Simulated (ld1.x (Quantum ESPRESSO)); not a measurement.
**Scattering properties, TM potential for Hg**

```json
{
 "Element": "mercury",
 "Generator": "ld1.x (Quantum ESPRESSO) 7.5",
 "Type": "norm-conserving Troullier–Martins (Kleinman–Bylander form)",
 "Functional": "LDA (PZ)",
 "Relativity": "scalar-relativistic",
 "Frozen core": "[Xe] 4f14",
 "Valence charge": "12",
 "Reference configuration": "5d10 6s2 6p0",
 "Partial waves": "6s (bound): rc 1.80 bohr; 6p (bound, empty): rc 2.20 bohr; 5d (bound): rc 2.25 bohr",
 "Local potential": "all-electron potential smoothed inside 1.40 bohr (lloc = -2)",
 "Core correction": "none"
}
```

The phase is arctan(r·u′/u) with u = r·R(r), unwrapped; energies in Ry, scanned from -3 to 5 Ry. A pole is an energy at which the radial function vanishes at the test radius. The pseudo phase is shifted by a multiple of π to meet the all-electron one at the reference energy, and phase errors are pseudo minus all-electron; the curves can meet again beyond the range given. Levels narrower than the energy grid can be missing from the lists of poles.

Problem. For each channel, where are the poles, and over which energies does the pseudopotential scatter like the atom?

Solution.

```tsv
channel	radius (bohr)	reference energy (Ry)	poles, all-electron	poles, pseudo	unbroken range about the reference energy with phases within 0.05 rad	phase error 1 Ry above the reference energy (rad)
s	2.46	-0.52	1.80	1.80	-2.9 to 4.4	+0.001
p	2.46	-0.09	3.75	0.15, 4.21	below 0.1	-2.977
d	2.46	-0.74	-0.36	-0.36	below 2.5	+0.001
```

Note: ghost state, extra bound levels that the all-electron valence spectrum of the same l lacks: s at -41.2 eV. A true bound ghost makes a file unfit for plane-wave use.

Phases in the p channel:

```tsv
E (Ry)	all-electron	pseudo
-3.00	1.325	1.310
-2.52	1.298	1.283
-2.04	1.262	1.248
-1.56	1.213	1.198
-1.08	1.137	1.123
-0.60	1.009	0.997
-0.12	0.748	0.748
0.36	0.145	-2.853
0.84	-0.684	-3.651
1.32	-1.119	-4.151
1.80	-1.313	-4.384
2.28	-1.418	-4.507
2.76	-1.484	-4.584
3.24	-1.532	-4.637
3.72	-1.569	-4.678
4.20	-1.601	-4.712
4.68	-1.630	-4.742
```

Cost: the run behind this took 2 s (wall time) on one thread (processor not recorded).
